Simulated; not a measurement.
Values are calculated unless marked as measured or tabulated.
Sm, configuration [Xe] 4f6 6s2. Level of theory: scalar-relativistic Kohn-Sham, PBE, spin-unpolarised, spherical densities, finite nucleus; Fermi nuclear charge, rms radius 5.0819 fm (a radial shooting solver on a logarithmic mesh with Libxc functionals).

Unscreened Slater integrals over Kohn-Sham orbitals (eV). Empty in this configuration: 5d.

integral     value
F0(4f,4f)   25.590
F2(4f,4f)   11.656
F4(4f,4f)   7.2220
F6(4f,4f)   5.1710
F0(4f,6s)   7.3971
G3(4f,6s)  0.29242
F0(4f,5p)   17.306
F2(4f,5p)   6.2428
G2(4f,5p)   3.6679
G4(4f,5p)   2.7316
F0(4f,5s)   19.513
G3(4f,5s)   4.1035
F0(4f,5d)   10.170
F2(4f,5d)   2.2957
F4(4f,5d)   1.1186
G1(4f,5d)   1.3742
G3(4f,5d)  0.97101
G5(4f,5d)  0.70768
F0(6s,6s)   5.6861
F0(6s,5p)   7.1539
G1(6s,5p)  0.48494
F0(6s,5s)   7.2511
G0(6s,5s)  0.25148
F0(6s,5d)   6.2721
G2(6s,5d)   2.2954
F0(5p,5p)   14.771
F2(5p,5p)   7.9258
F0(5p,5s)   15.886
G1(5p,5s)   10.565
F0(5p,5d)   9.6063
F2(5p,5d)   3.9392
G1(5p,5d)   4.2623
G3(5p,5d)   2.5813
F0(5s,5s)   17.364
F0(5s,5d)   9.8911
G2(5s,5d)   2.4707
F0(5d,5d)   7.5118
F2(5d,5d)   3.5682
F4(5d,5d)   2.2554

Derived for the open shells (J is the average intra-shell exchange parameter used in DFT+U). 4f: F4/F2 = 0.620, F6/F2 = 0.444, J = (286 F2 + 195 F4 + 250 F6)/6435 = 0.9378 eV.

The calculation behind this took 0.15 s on one thread (processor not recorded).
